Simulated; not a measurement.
`O=C(S)C[SeH]` and `O=C(S)O[SiH3]` differ in one atom or group.

PBE0-D4/def2-TZVP geometries, multiplicity 1. Each molecule was computed in one conformer, which needn't be the lowest.

Scalar relativity is left out up to krypton. Spin–orbit coupling is left out; it splits and shifts lone-pair levels of the heavy atoms by tenths of an eV.

| property | `O=C(S)C[SeH]` |
| --- | --- |
| LUMO energy (ωB97M-V/def2-TZVPP) / eV | 0.78 |
| HOMO–LUMO gap (PBE/def2-TZVPP) / eV | 3.50 |
| HOMO–LUMO gap (PBE0/def2-TZVPP) / eV | 5.69 |
| size of the dipole moment (PBE/def2-TZVPP) / D | 3.08 |
| HOMO energy (ωB97M-V/def2-TZVPP) / eV | -9.27 |
| HOMO–LUMO gap (B3LYP/def2-TZVPP) / eV | 5.24 |

Problem. Give the same properties after the change, and the shifts. (Estimate.)

Solution. Computed: 
```csv
property,`O=C(S)O[SiH3]`,shift
LUMO energy (ωB97M-V/def2-TZVPP) / eV,1.56,0.78
HOMO–LUMO gap (PBE/def2-TZVPP) / eV,5.49,1.99
HOMO–LUMO gap (PBE0/def2-TZVPP) / eV,7.83,2.14
size of the dipole moment (PBE/def2-TZVPP) / D,2.27,-0.81
HOMO energy (ωB97M-V/def2-TZVPP) / eV,-10.31,-1.04
HOMO–LUMO gap (B3LYP/def2-TZVPP) / eV,7.33,2.09
```

With PBE0 the HOMO falls by 1.04 eV and the LUMO rises by 1.09 eV, so the gap widens by about 2.13 eV. PBE moves the HOMO by -1.00 eV and ωB97M-V by -1.04 eV. Dipoles are sizes alone; their direction can turn.

B3LYP here is the variant with VWN-RPA as its local correlation; programs differ in this.

Positive LUMOs are unbound, so they and the gaps depend on the basis.

Wall times of runs on species here (9 atoms): PBE0-D4/def2-TZVPP single point (2 runs), 2.4 to 2.8 s each; B97M-V/def2-TZVPP single point, 6.5 s; wB97M-V/def2-TZVPP single point (2 runs), 8.5 to 10 s each; PBE0-D4/def2-TZVP relaxation (2 runs), 23 to 47 s each; PBE0-D4/def2-TZVP vibrational analysis, 92 s. They ran on 4 threads of Arm Neoverse V2. The hosts were shared, so the times are rough. The program was a development build.
